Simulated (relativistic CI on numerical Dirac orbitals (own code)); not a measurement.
**Level scheme of Dy IX**

Computed by Dirac-Coulomb-Breit CI, KLI orbitals optimised for each configuration, model QED (radiative potential, 1s self-energy scaled to tabulated hydrogen-like ionisation energies), unscaled Slater integrals (own radial code, finite nucleus).

Configurations in the expansion (outside the closed core [Ar] 3d10 4p6 4d10): 4s2 4f8 5s2 5p2, 4s2 4f10 5s2, 4s2 4f10 5s 5p, 4s2 4f9 5s2 5d, 4s2 4f9 5s2 6s, 4s2 4f8 5s2 6s2, 4s 4f10 5s2 5p. The list is cut by size and lacks configurations that can hold low levels.

```tsv
No.	Configuration	Term	J	E (eV)	%	Next component (%)
1	4f8(7F) 5p2(3P)	9D	6	0.0000	49	23 7F
2	4f8(7F) 5p2(3P)	9D	5	0.5889	27	18 9G
3	4f8(7F) 5p2(3P)	9G	4	0.8462	34	16 7F
4	4f8(7F) 5p2(3P)	9G	3	0.9695	48	19 7F
5	4f8(7F) 5p2(3P)	9G	2	1.0082	59	22 7F
6	4f8(7F) 5p2(3P)	9G	0	1.0179	68	26 7F
7	4f8(7F) 5p2(3P)	9G	1	1.0180	65	24 7F
8	4f8(5D) 5p2(3P)	7P	4	3.7374	29	24 5D
9	4f8(7F) 5p2(3P)	9G	6	4.1862	42	27 9D
10	4f8(7F) 5p2(3P)	9D	5	4.2067	44	42 9G
11	4f8(7F) 5p2(3P)	9D	4	4.5211	54	27 9G
12	4f8(5G) 5p2(3P)	7F	6	4.6945	19	18 5G
13	4f8(7F) 5p2(3P)	9G	7	4.7734	56	19 7G
14	4f8(5L) 5p2(3P)	7K	10	4.7892	38	29 5L
15	4f8(5D) 5p2(3P)	7D	3	4.7954	19	18 9G
16	4f8(5G) 5p2(3P)	7H	5	4.9848	17	14 7G
17	4f8(5G) 5p2(3P)	7H	4	5.0772	25	14 5G
18	4f8(5L) 5p2(3P)	7K	9	5.0854	26	19 7L
19	4f8(7F) 5p2(3P)	9D	3	5.0974	41	13 9F
20	4f8(5D) 5p2(3P)	7F	2	5.1202	20	16 5D
21	4f8(5L) 5p2(3P)	7M	6	5.2045	40	30 5L
22	4f8(5L) 5p2(3P)	7M	7	5.2054	26	18 5L
23	4f8(5L) 5p2(3P)	7M	8	5.2200	22	18 7L
24	4f8(5G) 5p2(3P)	7H	3	5.2612	31	16 5G
25	4f8(5G) 5p2(3P)	7H	2	5.3741	49	27 5G
26	4f8(5H) 5p2(3P)	7G	7	5.5657	25	16 5H
27	4f8(5D) 5p2(3P)	7F	1	5.6016	36	26 5D
28	4f8(7F) 5p2(3P)	9D	2	5.6623	45	26 9F
29	4f8(5D) 5p2(3P)	7F	0	5.6917	41	34 5D
30	4f8(5H) 5p2(3P)	7H	6	5.8900	16	14 7G
31	4f8(5F) 5p2(3P)	7F	5	6.0744	16	14 7D
32	4f8(5F) 5p2(3P)	7D	5	6.1390	13	12 7G
33	4f8(7F) 5p2(3P)	9G	8	6.1484	73	26 7H
34	4f8(5H) 5p2(3P)	7I	4	6.2222	20	14 7H
35	4f8(5F) 5p2(3P)	7F	4	6.2675	19	15 7G
36	4f8(5H) 5p2(3P)	7I	3	6.3409	43	25 5H
37	4f8(5I) 5p2(3P)	7H	8	6.3456	28	25 5I
38	4f8(7F) 5p2(3P)	9F	1	6.4726	64	24 7D
39	4f8(5F) 5p2(3P)	7G	1	6.5171	59	26 5F
40	4f8(5F) 5p2(3P)	7G	3	6.5331	29	17 7F
41	4f8(5F) 5p2(3P)	7G	2	6.5557	45	21 5F
42	4f8(5I) 5p2(3P)	7I	7	6.5613	17	16 7G
43	4f8(5I) 5p2(3P)	7K	4	6.7320	27	25 5I
44	4s2 4f8 5s2 5p2	7G	6	6.7375	17	13 7I
45	4f8(7F) 5p2(1D)	7G	7	6.7476	34	34 9F
```

Energies count from the lowest computed level. Percentages are summed over parent terms; the parents shown are those of the largest component, closed shells are left out there.

The mean weight of the leading LS term, summed over parents, in these 45 levels is 36 %, and that of the leading jj configuration (from the same eigenvectors) 34 %.

At this charge configurations can still be misplaced by up to about 7 % of their energy. Terms inside the open d or f shell come out 10 to 20 % too wide with unscaled integrals. Levels and lines within the n = 5 or 6 shells can be off by up to 10 % or somewhat more, and those that change n by about 2 %, since core polarisation is missing.

LS names give the leading component of a level, which can be under half, so a name can repeat, a term be missing and a line seem to break the LS rules.

Time and hardware: the calculation behind this took 18 s of wall time on one thread (processor not recorded).
